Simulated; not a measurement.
Results at the PBE0-D4/def2-TZVP geometry: LUMO energy (ωB97M-V/def2-TZVPP) 0.43 eV; HOMO–LUMO gap (PBE/def2-TZVPP) 3.75 eV; HOMO–LUMO gap (B3LYP/def2-TZVPP) 5.27 eV.

Each molecule was computed in one conformer, which needn't be the lowest.

(1) Which molecule gave them?
A. `C[SiH](C)[AlH][Cl]`
B. `C=C=C=N`
C. `C[Si](F)([SiH3])S`
D. `C[SiH2]C[S][AlH2]`

Answers

(1) D. The others give `C[SiH](C)[AlH][Cl]`: -0.13, 3.61, 5.10; `C=C=C=N`: 0.00, 2.46, 4.18; `C[Si](F)([SiH3])S`: 1.64, 5.46, 7.08.

B3LYP here is the variant with VWN-RPA as its local correlation; programs differ in this.

Wall times of runs on species here: PBE0-D4/def2-TZVP relaxation (4 runs), 38 to 96 s each. They ran on 2 to 4 threads of Arm Neoverse V1 or Arm Neoverse V2. Shared hosts; development build.
